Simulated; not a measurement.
Consider the substitution at a C–B bond: `OBC#CO` + H₂Se → `OC#C[SeH]` + `BO`.

Gas-phase electronic energies from the program, PBE0-D4/def2-TZVP geometries. CBS: MP2 limit from def2 TZ/QZ plus the TZ coupled-cluster correction, frozen cores. This one scheme is used for every species. DFT in def2-TZVPP. B3LYP here is the variant with VWN-RPA as its local correlation; programs differ in this. HSE06 is defined as in plane-wave codes. For Se outer-core shells are correlated without core-valence functions, which leaves a few kJ/mol of doubt a bond. Scalar relativity is left out up to krypton. Each species was taken in one conformer, which may not be the lowest.

Problem. Is it downhill or uphill in electronic energy at CCSD(T)/CBS, and by how much? (An estimate is asked.)

Solution. The program gave: Uphill: ΔE = +105.1 kJ/mol.

Problem. What do these levels give: LDA (SPW92), B97M-V, HSE06-D4, BHLYP-D4, BLYP, PBE0, B3LYP, r2SCANh, HF/def2-TZVPP, SCS-MP2/def2-TZVPP, CCSD(T)/def2-TZVPP, CCSD/CBS(def2)? (Best estimate.)

Solution. The program gave: LDA (SPW92) 111.5, B97M-V 115.2, HSE06-D4 105.5, BHLYP-D4 105.8, BLYP 106.5, PBE0 106.0, B3LYP 106.9, r2SCANh 111.4, HF/def2-TZVPP 107.0, SCS-MP2/def2-TZVPP 96.6, CCSD(T)/def2-TZVPP 101.9, CCSD/CBS(def2) 105.6 kJ/mol.

Largest T1 diagnostic among the species: 0.015.

In def2-TZVPP, CCSD(T) changes the Hartree–Fock value by −5.2 kJ/mol (the triples alone add −0.5 kJ/mol) and MP2 changes it by −8.6 kJ/mol. Leaving LDA and LC-ωPBE aside and taking each functional with its dispersion term where it has one, the values, not all of them listed here, spread over 13.5 kJ/mol, from ωB97X-V to B97M-V. LDA lies +5.5 kJ/mol from PBE without D4.

Wall times of runs on species here (3 to 8 atoms): HSE06-D4/def2-TZVPP single point, 0.86 s; LC-wPBE/def2-TZVPP single point (3 runs), 0.72 to 2.5 s each; B97M-V/def2-TZVPP single point (4 runs), 2.3 to 9 s each; PBE0-D4/def2-TZVP vibrational analysis (4 runs), 4.5 s to 1.8 min each. They ran on 2 threads of various AMD EPYC and Arm Neoverse processors (where recorded). Some hosts were shared with other jobs. The program was a development build.
